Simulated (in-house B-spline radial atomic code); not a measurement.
A run on Pa that did not converge. Method: Dirac-Kohn-Sham LC-wPBE, spherical fractional occupations, Fermi nucleus of rms radius 5.69952 fm; computed with an all-electron radial atomic-structure program (B-spline basis).

Command:
```bash
python run_scf.py task.json out
```
Settings (nuclear radius in fm, mass in u):
```
Z                91
configuration    [Rn] 5f2 6d1 7s2
hamiltonian      dirac
method           lc_wpbe
spin_polarised   False
nucleus          fermi
rms_radius       5.69952
atomic_mass      231.03588
speed_of_light   137.035999084
```

First and last ten iterations of the last attempt (damped for 15 steps, keeping 80 % of the old Fock matrix, then DIIS):
```
 iter        energy (Eh)    residual
    1      -27281.743743    1.46e+00
    2      -27284.083157    1.65e-01
    3      -27284.711118    1.12e-01
    4      -27285.063467    7.70e-02
    5      -27285.259453    5.58e-02
    6      -27285.367403    4.23e-02
    7      -27285.426202    3.20e-02
    8      -27285.457837    2.43e-02
    9      -27285.474646    1.85e-02
   10      -27285.483479    1.41e-02
  111      -27285.244631    3.60e-02
  112      -27285.245269    3.59e-02
  113      -27285.253074    3.51e-02
  114      -27285.258074    3.47e-02
  115      -27285.490542    4.83e-03
  116      -27285.490659    4.73e-03
  117      -27285.239566    3.66e-02
  118      -27285.238696    3.67e-02
  119      -27285.235614    3.71e-02
  120      -27285.235805    3.71e-02
 not converged after 120 iterations
```

The smallest residual met was 2.0e-03; the threshold is about 9e-07. No energy from this run should be used. Run time, properties included: 5.1 min on 1 thread of Arm Neoverse V1, with other jobs on the host.
